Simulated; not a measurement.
Two members of one family (Series GaH2X), computed with an electronic-structure code in the gas phase. The two geometries come from different levels. Binding counts from free atoms in the multiplicity of their measured ground term, without zero-point energy. A dash marks a value that wasn't run or was left out as unsound. The structures are stationary points that may keep the symmetry of their start.

First: GaH2(NCS) (singlet, charge 0, PBE0-D4/def2-SVP geometry).

Cartesian coordinates in Å:
```
Ga -0.435 0.312 -1.256
H -0.876 1.791 -1.439
H -0.412 -0.869 -2.267
N 0.155 -0.112 0.436
C 0.534 -0.382 1.536
S 1.035 -0.741 2.991
```

```
              level  HOMO (eV)  LUMO (eV)  gap (eV)  vertical IE (eV)  vertical triplet (eV)  binding per atom (eV)
    PBE-D4/def2-SVP      -5.93      -2.91      3.01                 –                      –                   3.74
   PBE-D4/def2-TZVP      -6.03      -2.99      3.04              9.04                   3.48                   3.71
r2SCAN-D4/def2-TZVP      -6.27      -2.74      3.53              9.11                   3.54                   3.60
   PBE0-D4/def2-SVP      -7.04      -2.18      4.86                 –                      –                   3.60
 BHLYP-D4/def2-TZVP      -8.06      -1.50      6.56                 –                      –                   3.37
```

Second: GaH2(NCO) (singlet, charge 0, B3LYP-D4/def2-SVP geometry).

Cartesian coordinates in Å:
```
Ga 1.071 -0.636 0.346
H 1.963 0.098 1.392
H 1.284 -2.017 -0.345
N -0.460 0.253 -0.139
C -1.446 0.857 -0.467
O -2.411 1.446 -0.787
```

Task: Estimate how these quantities change from the first to the second (second minus first).

Result: 
```tsv
level	Δ HOMO (eV)	Δ LUMO (eV)	Δ gap (eV)	Δ vertical IE (eV)	Δ vertical triplet (eV)	Δ binding per atom (eV)
PBE-D4/def2-SVP	-0.73	0.25	0.98	–	–	0.42
PBE-D4/def2-TZVP	-0.75	0.24	0.99	0.91	0.73	0.39
r2SCAN-D4/def2-TZVP	-0.80	0.28	1.08	0.96	0.77	0.36
PBE0-D4/def2-SVP	-0.98	0.29	1.27	–	–	0.39
BHLYP-D4/def2-TZVP	-1.31	0.26	1.56	–	–	0.33
```

Run times: 22 timed runs behind this (inputs of 6 atoms) took 0.4 to 5.5 s of wall time each (median 1.5 s), on 4 threads of AMD EPYC 7B13 or Intel Xeon Platinum 8488C. Of these: PBE-D4/def2-SVP single point (2 runs), 0.4 to 0.55 s each; PBE0-D4/def2-SVP single point (2 runs), 0.65 to 0.7 s each; BHLYP-D4/def2-TZVP single point (2 runs), 1.2 to 1.5 s each; PBE-D4/def2-TZVP single point (6 runs), 0.75 to 2.7 s each; PBE0-D4/def2-SVP relaxation, 5 s; B3LYP-D4/def2-SVP relaxation, 5.5 s. The times give a sense of scale, and aren't a controlled comparison. The hosts were shared with other jobs. The program was a development build.
